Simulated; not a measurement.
Reactions of CH7BFNSi (`NB([SiH3])CF`).

Isolated molecules relaxed with PBE0-D4/def2-TZVP; ΔE leaves out vibrations. CCSD(T)/CBS adds triple-zeta CCSD(T) − MP2 to the extrapolated MP2 energy (def2 sets, frozen cores). This one scheme is used for every species. Functionals use def2-TZVPP. For Sc outer-core shells are correlated without core-valence functions, which leaves a few kJ/mol of doubt a bond. Scalar relativity is left out up to krypton. Each species was taken in one conformer, which may not be the lowest. Close contacts that the SMILES don't draw, and that count in the energies: Zn···N 2.18 Å in `NB([SiH3])[O][ZnH]`.

| reaction | B2PLYP (kJ/mol) | HF/CBS(def2) (kJ/mol) | r2SCAN-D4 (kJ/mol) | ωB97M-V (kJ/mol) |
| --- | --- | --- | --- | --- |
| `NB([SiH3])CF` + `[SiH3][O][ZnH]` → `NB([SiH3])[O][ZnH]` + `FC[SiH3]` | 54 | 66 | 47 | 48 |
| `NB([SiH3])CF` + `OC([SiH3])S` → `[SiH3]OC([SiH3])S` + `NBCF` | -121 | -138 | -113 | -119 |
| `NB([SiH3])CF` + H–F → `NB(F)[SiH3]` + fluoromethane | -131 | -152 | -126 | -124 |
| `NB([SiH3])CF` → `CNB(F)[SiH3]` | -142 | -148 | -138 | -138 |
| `NB([SiH3])CF` + CH₄ → `CB([SiH3])CF` + NH₃ | 151 | 144 | 147 | 146 |
| `NB([SiH3])CF` + `[OH][Sc]([Cl])[Cl]` → `[SiH3][O][Sc]([Cl])[Cl]` + `NBCF` | -130 | -157 | -119 | -123 |
| `NB([SiH3])CF` → `BN(C)[SiH2]F` | -217 | -237 | -202 | -211 |
| `NB([SiH3])CF` + H₂ → `CB(N)[SiH3]` + H–F | -107 | -110 | -101 | -104 |
| `NB([SiH3])CF` + H₂O → `OB([SiH3])CF` + NH₃ | 10 | 0 | 11 | 10 |
| `NB([SiH3])CF` → `NC[SiH2]BF` | 27 | 16 | 33 | 28 |

Task: Give the CCSD(T)/CBS values in the same order. (Estimate.)

Result: the program gave: 49, -117, -118, -141, 145, -126, -220, -114, 14, 23 kJ/mol.

Largest T1 diagnostic: 0.016, for `NB([SiH3])[O][ZnH]`.

Wall-clock times of runs on species here (2 to 13 atoms): PBE0-D4/def2-TZVPP single point (22 runs), 0.05 to 5.5 s each; r2SCAN-D4/def2-TZVPP single point (22 runs), 0.2 to 9 s each; PBE0-D4/def2-TZVP relaxation (22 runs), 0.15 s to 2.2 min each; CCSD(T)/def2-TZVPP single point (20 runs), 0.1 s to 12 min each. They ran on 2 to 4 threads of various AMD EPYC, Arm Neoverse and Intel Xeon processors (where recorded). Some hosts were shared, and the program was a development build.
